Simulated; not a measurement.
A barrier at the coupled-cluster level

Start structure (C3H11AlS, closed shell), relaxed at PBE0-D4/def2-TZVP:

| atom | x (Å) | y (Å) | z (Å) |
| --- | --- | --- | --- |
| Al1 | -0.1304 | 0.1196 | -0.2440 |
| C2 | 0.5665 | 1.7021 | 0.7085 |
| C3 | 0.8717 | -0.5419 | -1.8084 |
| C4 | -2.0585 | -0.2730 | -0.1116 |
| H5 | 1.9146 | -1.2748 | 1.5625 |
| S6 | 0.6575 | -1.7235 | 1.4077 |
| H7 | 0.3276 | 2.6157 | 0.1512 |
| H8 | 0.1301 | 1.8265 | 1.7054 |
| H9 | 1.6558 | 1.6864 | 0.8217 |
| H10 | 0.5903 | -1.5608 | -2.0935 |
| H11 | 0.6702 | 0.0922 | -2.6799 |
| H12 | 1.9567 | -0.5255 | -1.6605 |
| H13 | -2.6242 | 0.3918 | -0.7752 |
| H14 | -2.4596 | -0.1164 | 0.8954 |
| H15 | -2.3055 | -1.2962 | -0.4126 |
| H16 | 0.2374 | -1.1220 | 2.5334 |

The step: C₃H₉Al ([CH3][Al]([CH3])[CH3]) + H₂S → C₂H₇AlS ([CH3][Al]([CH3])[SH]) + CH₄; bonds formed: C2–H5; dative contacts that become bonds: Al1–S6; bonds broken: Al1–C2, H5–S6. Program: an electronic-structure code. Basis: def2-TZVPP and def2-QZVPP. Cores are frozen in the correlated methods. Extrapolation: Hartree–Fock as exp(−7.88 √X), correlation as X^−2.97. Energies below are by CCSD(T) at an estimated basis limit (MP2 extrapolated from triple and quadruple zeta, plus CCSD(T) − MP2 in triple zeta).

What are the electronic barrier and the energy of the step, from the start structure to the end structure? (An estimate is asked for; the value comes from the calculation.)

The calculation gives: Barrier 66.9 kJ/mol; step energy -99.0 kJ/mol (downhill); reverse barrier, their difference, 165.8 kJ/mol. Barrier and step energy count from the start structure, the reverse barrier from the end structure.

The saddle point: One imaginary mode of 915i cm⁻¹.
```csv
pair,start (Å),saddle (Å),end (Å)
Al1–S6,2.60,2.45,2.20
C2–H5,3.38,1.58,1.09
Al1–C2,1.97,2.09,3.18
H5–S6,1.34,1.56,3.18
```

Zero-point energy (harmonic, PBE0-D4): ZPE is 325.8 kJ/mol at the start and 321.6 kJ/mol at the saddle, so the barrier goes from 66.9 to 62.6 kJ/mol.

No T1 diagnostic of these runs exceeds 0.010.

Exchanges of this kind with a chalcogen hydride build sulfide and selenide films.

Labels in which every atom is bracketed show which atoms are joined, not bond orders.

For scale, one of the runs: CCSD(T)/def2-TZVPP, 331 basis functions, launched by `dft run in.yaml --threads 8 --pin off --events-out ev --progress --plain --max-ram 19148MiB`. The run took 5 min on 8 CPU threads of an Arm Neoverse V1 (shared host), with 14 GiB of host memory at its peak.
